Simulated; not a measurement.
Reaction (redistribution): `C[Se][SiH2]S` + `[OH][GeH2][O][SiH3]` → `C[Se][SiH2]O` + `[SiH3][O][GeH2][SH]`

Calculated with an electronic-structure code (gas phase, PBE0-D4/def2-TZVP geometries, no zero-point term in ΔE). CCSD(T)/CBS adds triple-zeta CCSD(T) − MP2 to the extrapolated MP2 energy (def2 sets, frozen cores). DFT in def2-TZVPP. For Ge, Se outer-core shells are correlated without core-valence functions, which leaves a few kJ/mol of doubt a bond. Scalar relativity is left out up to krypton. One conformer a species, not always the lowest.

```tsv
species	PBE0 energy (Eh)
`C[Se][SiH2]S`	-3130.45138
`[OH][GeH2][O][SiH3]`	-2520.15968
`C[Se][SiH2]O`	-2807.57722
`[SiH3][O][GeH2][SH]`	-2843.04807
```

Task: Work out ΔE.

Result: ΔE = (-2807.57722) + (-2843.04807) − (-3130.45138) − (-2520.15968) = -0.01423 Eh = -0.39 eV. CCSD(T)/CBS gives -0.40 eV.

Largest T1 diagnostic among the species: 0.012.

In def2-TZVPP, CCSD(T) changes the Hartree–Fock value by +0.06 eV (the triples alone add +0.01 eV) and MP2 changes it by +0.07 eV.

Wall times of runs on species here (10 atoms): PBE0-D4/def2-TZVPP single point (4 runs), 2.5 to 4.3 s each; CCSD(T)/def2-TZVPP single point (4 runs), 2 to 3.3 min each. They ran on 4 threads of Arm Neoverse V1 or Arm Neoverse V2. The hosts were shared, and the program was a development build.
